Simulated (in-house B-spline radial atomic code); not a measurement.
Ionisation energies along the 48-electron series, configuration [Kr] 4d10 4f2, as differences of self-consistent energies. Dirac energy differences include first-order Breit, QED and recoil terms. NIST's values go from ground level to ground level; the uncertainty of those that are theory runs from under 0.1 % in few-electron ions to several per cent in heavy many-electron ones. Computed with a radial B-spline atomic code at the basis-set limit: Dirac-Hartree-Fock, average of the configuration, finite nuclei.

For ions that NIST doesn't list, the configuration is carried over from the isoelectronic series.

```csv
ion,configuration after,ionisation energy (eV),IE/(q+1)² (eV),Breit and QED recoil part (eV)
Mt61+,[Kr] 4d10 4f1,3869.0,1.0065,-1.064
Ds62+,[Kr] 4d10 4f1,?,?,?
Rg63+,[Kr] 4d10 4f1,4106.1,1.0025,-1.2055
Cn64+,[Kr] 4d10 4f1,4227.2,1.0005,-1.2803
Fl66+,[Kr] 4d10 4f1,4474.4,0.99675,-1.4382
Mc67+,[Kr] 4d10 4f1,4600.6,0.99494,-1.5216
Lv68+,[Kr] 4d10 4f1,4728.5,0.99317,-1.6081
Ts69+,[Kr] 4d10 4f1,?,?,?
Og70+,[Kr] 4d10 4f1,4989.3,0.98975,-1.7907
```

Fill in the row of Ds62+.

ionisation energy (eV): 3986.7; IE/(q+1)² (eV): 1.0045; Breit and QED recoil part (eV): -1.1335.

Fill in the row of Ts69+.

ionisation energy (eV): 4858.0; IE/(q+1)² (eV): 0.99144; Breit and QED recoil part (eV): -1.6978.

Run times: 18 timed runs behind this needed 0.51 to 1.4 s of wall time each (median 0.9 s), on one thread (processor not recorded).
